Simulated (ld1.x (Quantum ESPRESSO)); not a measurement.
## revPBE ultrasoft dataset for Er (Z = 68), scalar-relativistic all-electron reference.

```json
{
 "Element": "Er (Z = 68)",
 "Generator": "ld1.x (Quantum ESPRESSO) 7.5",
 "Type": "ultrasoft",
 "Functional": "revPBE",
 "Relativity": "scalar-relativistic",
 "Frozen core": "[Kr] 4d10 4f11",
 "Valence charge": "11",
 "Reference configuration": "5s2 5p6 5d1 6s2 6p0",
 "Partial waves": "5s (bound): rcut 1.60, rcutus 1.80 bohr; 6s (bound): rcut 1.60, rcutus 1.80 bohr; 5p (bound): rcut 1.90, rcutus 2.35 bohr; 6p (bound, empty): rcut 1.90, rcutus 2.35 bohr; 5d (bound): rcut 2.50, rcutus 3.30 bohr; 5d channel at 0.15 Ry: rcut 2.50, rcutus 3.30 bohr",
 "Local potential": "all-electron potential smoothed inside 1.90 bohr (lloc = -1)",
 "Core correction": "Bessel-smoothed model core inside 0.85 bohr",
 "Augmentation charge": "built from norm-conserving waves at rcut, not smoothed further"
}
```

All-electron outer shells of the reference configuration (revPBE, scalar-relativistic, ld1.x):

```json
{"shell": "4d", "level (eV)": "-172.64", "outermost node (bohr)": "0.25", "outermost maximum (bohr)": "0.51"}
{"shell": "5s", "level (eV)": "-56.02", "outermost node (bohr)": "0.60", "outermost maximum (bohr)": "1.10"}
{"shell": "5p", "level (eV)": "-29.76", "outermost node (bohr)": "0.65", "outermost maximum (bohr)": "1.26"}
{"shell": "4f", "level (eV)": "-9.47", "outermost node (bohr)": "–", "outermost maximum (bohr)": "0.51"}
{"shell": "6s", "level (eV)": "-4.37", "outermost node (bohr)": "1.49", "outermost maximum (bohr)": "3.22"}
{"shell": "5d", "level (eV)": "-2.04", "outermost node (bohr)": "0.73", "outermost maximum (bohr)": "1.88"}
{"shell": "6p", "level (eV)": "-1.32", "outermost node (bohr)": "1.81", "outermost maximum (bohr)": "4.40"}
```

Is the overlap operator S = 1 + Σ q|β⟩⟨β| positive definite (Bessel basis up to 400 Ry)?

No: its lowest eigenvalue is -0.080, in the p channel, so the generalised eigenproblem breaks down once the basis is large enough.

Tests: 5s2 5p6 5d1 6s1 6p0; 5s2 5p6 5d1 6s0 6p0; 5s2 5p6 5d0 6s0 6p0; 5s2 5p6 5d1 6s1.5 6p0; 5s2 5p6 5d0 6s2 6p0; 5s2 5p6 5d1 6s0 6p1; 5s2 5p6 5d1.5 6s1.5 6p0. Which has the largest error in its energy relative to the reference configuration, and how large is it?

5s2 5p6 5d1 6s0 6p0, with +2311 meV (all-electron minus pseudo) on +19.58 eV.

A Bessel basis up to 400 Ry misses an occupied level by 0.55 Ry, so cutoffs and ghosts were not judged. Its overlap operator is not positive definite in a basis up to 400 Ry (lowest eigenvalue p -0.08), so the file is unfit for use: the generalised eigenproblem breaks down once the basis is large enough, and its test numbers describe a broken file. The potential misses its own reference levels by up to 1.5 eV, so it is not fit for use.

Cost: the calculation behind this needed 2.1 s on one thread (processor not recorded).
